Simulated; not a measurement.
The numbers below are computed, except where a source is named.
Valence configurations of U I (all share [Rn]). Level of theory: scalar-relativistic Kohn-Sham, LDA (Slater exchange, Perdew-Wang correlation), spin-unpolarised, spherical densities, finite nucleus; Fermi nuclear charge, rms radius 5.8571 fm (a radial shooting solver on a logarithmic mesh with Libxc functionals). Energies are relative to 5f3 6d1 7s2; eigenvalues in eV.

valence              E (eV)   e(5f)   e(6d)   e(7p)   e(7s)
5f3 6d1 7s2           0.000  -3.503  -2.477       -  -4.391
5f3 6d0.5 7s2 7p0.5   0.725  -4.690  -3.321  -1.656  -5.030
5f3 6d1.5 7s1.5       0.977  -3.086  -2.237       -  -4.233
5f3 7s2 7p1           1.674  -5.910       -  -2.034  -5.648
5f3.5 6d1.5 7s1       1.864  -1.493  -1.732       -  -3.937
5f3 6d2 7s1           1.992  -2.718  -2.030       -  -4.096
5f3 6d1.5 7s1 7p0.5   2.532  -3.770  -2.786  -1.522  -4.685
5f3 6d0.5 7s0.5 7p2   6.059  -6.650  -4.836  -2.465  -6.201
5f1 6d3 7s2           6.762  -9.824  -4.017       -  -5.048
5f3 6d1 7p2           6.770  -6.126  -4.528  -2.389       -

NIST lists [Rn] 5f3 6d1 7s2 as the ground configuration; this level of theory agrees among the configurations tried. The energies are those of spherical spin-averaged densities, not of single terms.

Timing: 10 timed runs behind this took 0.17 to 0.27 s of wall time each (median 0.2 s), on one thread of Intel Xeon Platinum 8488C. The hosts were shared with other jobs, which can slow a run.
